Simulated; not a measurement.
Reaction (formal exchange of groups at the Al–C bond): `[CH3][AlH][SH]` + `O=CNCF` → `FC[NH][AlH][SH]` + `CC=O`

Program: an electronic-structure code. Geometries: PBE0-D4/def2-TZVP. ΔE: electronic, gas phase. CBS: MP2 limit from def2 TZ/QZ plus the TZ coupled-cluster correction, frozen cores. This one scheme is used for every species. Functionals use def2-TZVPP. B3LYP here is the variant with VWN-RPA as its local correlation; programs differ in this. Each species was taken in one conformer, which may not be the lowest.

CCSD(T)/CBS gives -40.5 kJ/mol.

Another level gave -27.1 kJ/mol. Which?
A. B3LYP-D4/def2-TZVPP
B. r2SCAN-D4/def2-TZVPP
C. PBE/def2-TZVPP
D. CCSD(T)/def2-TZVPP

B. r2SCAN-D4 -27.1, PBE -23.0, B3LYP-D4 -33.6, CCSD(T)/def2-TZVPP -40.1 kJ/mol.

Largest T1 diagnostic among the species: 0.014.

CCSD(T)/CBS has its own doubt, a few kJ/mol and more with outer-core shells, so smaller differences from it don't rank the levels.

Wall times of runs on species here: PBE0-D4/def2-TZVP vibrational analysis (3 runs), 21 s to 2.4 min each. They ran on 2 to 4 threads of AMD EPYC 7B13 or Arm Neoverse V1 (where recorded). Some shared hosts; development build.
